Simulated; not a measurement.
Results of a calculation; reference values are marked as such.
Cf II, 97 electrons, occupied as [Rn] 5f8 6d1 7s1 7p1 (not the ground configuration). Level of theory: Dirac Kohn-Sham, PBE, spin-unpolarised, spherical densities, point nucleus; open shells fill j = l - 1/2 first (a radial shooting solver on a logarithmic mesh with Libxc functionals).

Normalised radial functions P(r) = r R(r) (large component), r in bohr:

r            6p1/2    6p3/2    7s1/2
0.0006014   0.0110   0.0006   0.0227
0.0008348   0.0144   0.0011   0.0277
0.001159    0.0189   0.0021   0.0333
0.001596    0.0250   0.0037   0.0393
0.002216    0.0336   0.0066   0.0454
0.003076    0.0457   0.0116   0.0504
0.004269    0.0626   0.0202   0.0528
0.00588     0.0850   0.0337   0.0501
0.008162    0.1147   0.0553   0.0393
0.01133     0.1496   0.0862   0.0175
0.0156      0.1818   0.1239  -0.0146
0.02166     0.1962   0.1612  -0.0521
0.03007     0.1636   0.1742  -0.0767
0.04141     0.0595   0.1294  -0.0637
0.05748    -0.1134   0.0007   0.0020
0.0798     -0.2578  -0.1699   0.0869
0.1108     -0.2020  -0.2342   0.0981
0.1525      0.1011  -0.0515  -0.0184
0.2118      0.3701   0.2641  -0.1457
0.294       0.1500   0.2724  -0.0589
0.4048     -0.3936  -0.1678   0.1666
0.562      -0.4751  -0.4898   0.1564
0.7801      0.2258  -0.0908  -0.1673
1.074       0.9054   0.6239  -0.3231
1.491       0.9305   0.9246  -0.0240
2.07        0.5068   0.6653   0.4476
2.874       0.1551   0.2774   0.6527
3.958       0.0260   0.0678   0.5023
5.494       0.0018   0.0077   0.2172
7.627       0.0000   0.0003   0.0488
10.5        0.0000   0.0000   0.0050
14.58       0.0000   0.0000   0.0002

6p1/2: eigenvalue -49.461 eV, 4 radial nodes at r = 0.0468, 0.139, 0.322, 0.716 bohr, <r> = 1.41 bohr, 90 % of the charge inside 2.03 bohr. 6p3/2: eigenvalue -35.153 eV, 4 radial nodes at r = 0.0576, 0.161, 0.365, 0.813 bohr, <r> = 1.66 bohr, 90 % of the charge inside 2.39 bohr. 7s1/2: eigenvalue -12.007 eV, 6 radial nodes at r = 0.0136, 0.0571, 0.147, 0.320, 0.669, 1.52 bohr, <r> = 3.26 bohr, 90 % of the charge inside 4.68 bohr.

Time and hardware: the run behind this needed 0.29 s on one thread (processor not recorded).
